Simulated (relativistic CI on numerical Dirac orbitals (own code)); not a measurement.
## Th3+: M4,5 absorption edge

Computed with this model: Dirac-Coulomb-Breit CI, orbitals from a KLI potential per configuration, model QED (radiative potential, 1s self-energy scaled to tabulated hydrogen-like ionisation energies), valence Slater integrals scaled by 0.9, multiplet model of core-to-valence dipole absorption; configurations [Rn] 5f → [Ar] 3d9 4s2 4p6 4d10 4f14 5s2 5p6 5d10 5f2 6s2 6p6; 80 K; Lorentzian 3 eV and Gaussian 0.5 eV FWHM. Energies are those of the free ion, without screening or charge transfer. The branching ratio is the share of the lower-energy edge in the whole absorption, uncertain by about 0.02 where the edges overlap. S is read from ⟨S²⟩ = S(S + 1).

Computed curve for free ion, scaled to 100 at the maximum (points under 2 are left out and the grid is thinned):

Energy (eV), Intensity and a bar:
```
   3322.5        2.1 
   3323.5        2.5 
   3324.5        3.1 
   3325.5        3.9 #
   3326.5        5.0 #
   3327.5        6.7 #
   3328.5        9.5 ##
   3329.5       14.2 ####
   3330.5       23.4 #######
   3331.5       41.1 ############
   3332.5       69.9 #####################
   3333.5       97.0 ##############################
   3334.5       91.1 ############################
   3335.5       54.8 #################
   3336.5       29.6 #########
   3337.5       17.4 #####
   3338.5       11.2 ###
   3339.5        7.8 ##
   3340.5        5.7 #
   3341.5        4.3 #
   3343.0        3.1 
   3344.0        2.5 
   3345.0        2.1 
   3483.5        2.5 
   3484.5        3.3 
   3485.5        4.6 #
   3486.5        6.8 #
   3487.5       10.8 ###
   3488.5       18.9 #####
   3489.5       35.0 ##########
   3490.5       52.0 ################
   3491.5       48.5 ###############
   3492.5       32.8 ##########
   3493.5       18.9 #####
   3494.5       11.5 ###
   3495.5        7.7 ##
   3496.5        5.2 #
   3497.5        3.6 
   3498.5        2.7 
   3499.5        2.1
```

The ground state has S = 0.50, and the centroid lies at 3389.05 eV.
